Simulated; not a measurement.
The numbers below are computed, except where a source is named.
Ce XXII, 37 electrons, occupied as [Kr] 4d1 (the NIST ground configuration). Level of theory: scalar-relativistic Kohn-Sham, PBE, spin-unpolarised, spherical densities, point nucleus (a radial shooting solver on a logarithmic mesh with Libxc functionals).

Unscreened Slater integrals over Kohn-Sham orbitals (eV). Empty in this configuration: 5s.

\begin{tabular}{lr}
integral & value \\ \hline
F0(4d,4d) & 38.674 \\
F2(4d,4d) & 19.883 \\
F4(4d,4d) & 13.522 \\
F0(4d,4p) & 39.180 \\
F2(4d,4p) & 20.294 \\
G1(4d,4p) & 25.542 \\
G3(4d,4p) & 16.268 \\
F0(4d,4s) & 39.795 \\
G2(4d,4s) & 20.081 \\
F0(4d,3d) & 50.043 \\
F2(4d,3d) & 13.709 \\
F4(4d,3d) & 6.7258 \\
G0(4d,3d) & 4.4609 \\
G2(4d,3d) & 5.5179 \\
G4(4d,3d) & 4.3034 \\
F0(4d,5s) & 27.007 \\
G2(4d,5s) & 3.1984 \\
F0(4p,4p) & 39.781 \\
F2(4p,4p) & 20.948 \\
F0(4p,4s) & 40.419 \\
G1(4p,4s) & 27.552 \\
F0(4p,3d) & 50.676 \\
F2(4p,3d) & 13.844 \\
G1(4p,3d) & 4.5028 \\
G3(4p,3d) & 4.4956 \\
F0(4p,5s) & 27.174 \\
G1(4p,5s) & 2.7415 \\
F0(4s,4s) & 41.110 \\
F0(4s,3d) & 51.851 \\
G2(4s,3d) & 4.6628 \\
F0(4s,5s) & 27.357 \\
G0(4s,5s) & 1.9989 \\
F0(3d,3d) & 98.618 \\
F2(3d,3d) & 49.890 \\
F4(3d,3d) & 32.008 \\
F0(3d,5s) & 30.890 \\
G2(3d,5s) & 1.4528 \\
F0(5s,5s) & 22.785 \\
\end{tabular}

Derived for the open shells (J is the average intra-shell exchange parameter used in DFT+U). 4d: Racah B = F2/49 - 5 F4/441 = 0.2525 eV, C = 35 F4/441 = 1.073 eV, C/B = 4.25, F4/F2 = 0.680, J = (F2 + F4)/14 = 2.386 eV.

Timing: the calculation behind this took 0.1 s (wall time) on one thread (processor not recorded).
